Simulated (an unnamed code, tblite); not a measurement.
Forces on MoO2(CH2SiH3)2 (C₂H₁₀MoO₂Si₂) at its PBE-D4/def2-SVP geometry. The state is a singlet with charge 0.

In the def2 sets Mo takes a core potential; there is no spin–orbit coupling. The xTB rows come from tblite.

GFN1-xTB (tblite), largest force 2.98 eV/Å:

```xyz
17
positions Å, forces eV/Å
Mo   -0.239    0.310   -0.300   -1.622    1.878   -1.658
O    -1.736    0.968    0.161    1.527   -0.894   -0.007
O     0.204    0.872   -1.839   -0.018   -0.852    1.559
C    -0.422   -1.777   -0.376    0.021   -0.313    0.026
Si   -1.652   -2.506   -1.627   -0.353   -0.242   -0.358
H     0.598   -2.165   -0.606   -0.297    0.051    0.188
H    -0.712   -2.102    0.650    0.199    0.028   -0.290
H    -3.034   -1.988   -1.344    0.661   -0.260   -0.130
H    -1.243   -2.124   -3.021   -0.191   -0.193    0.666
H    -1.668   -4.010   -1.522   -0.011    0.811   -0.077
C     1.213    0.925    1.083    0.223    0.030    0.219
Si    1.354    2.787    1.427    0.056    0.541    0.123
H     0.962    0.403    2.036    0.194    0.085   -0.289
H     2.190    0.544    0.706   -0.272    0.037    0.216
H     1.592    3.531    0.143   -0.099   -0.354    0.616
H     0.087    3.276    2.069    0.613   -0.235   -0.300
H     2.507    3.055    2.361   -0.630   -0.119   -0.504
```

GFN2-xTB (tblite), largest force 3.41 eV/Å:

```
Mo -1.868 2.145 -1.884
O 1.523 -0.967 0.082
O 0.084 -0.894 1.566
C 0.325 0.201 0.325
Si -0.436 -0.009 -0.447
H -0.222 -0.150 0.071
H 0.069 -0.168 -0.222
H 0.525 -0.239 -0.029
H -0.078 -0.192 0.533
H 0.037 0.582 -0.011
C -0.046 -0.493 -0.097
Si -0.108 0.612 -0.066
H 0.226 0.137 -0.044
H -0.061 0.139 0.257
H -0.012 -0.323 0.482
H 0.488 -0.234 -0.165
H -0.445 -0.148 -0.350
```

PBE-D4/def2-TZVP (unnamed code), largest force 0.29 eV/Å:

```
Mo 0.045 -0.053 0.047
O -0.111 0.041 0.049
O 0.045 0.033 -0.112
C 0.049 -0.272 0.067
Si 0.018 0.005 0.024
H -0.256 0.091 0.062
H 0.078 0.076 -0.260
H 0.152 -0.051 -0.027
H -0.039 -0.031 0.146
H 0.000 0.159 -0.010
C 0.216 -0.025 0.185
Si 0.005 -0.028 -0.004
H 0.069 0.131 -0.234
H -0.248 0.095 0.103
H -0.026 -0.086 0.137
H 0.124 -0.056 -0.072
H -0.121 -0.028 -0.101
```

Wall-clock times with 17 atoms in the input: PBE-D4/def2-TZVP single point in the unnamed code, 6 s on 4 threads on Arm Neoverse V2. The hosts were shared, so the times are rough. The unnamed code was a development build.
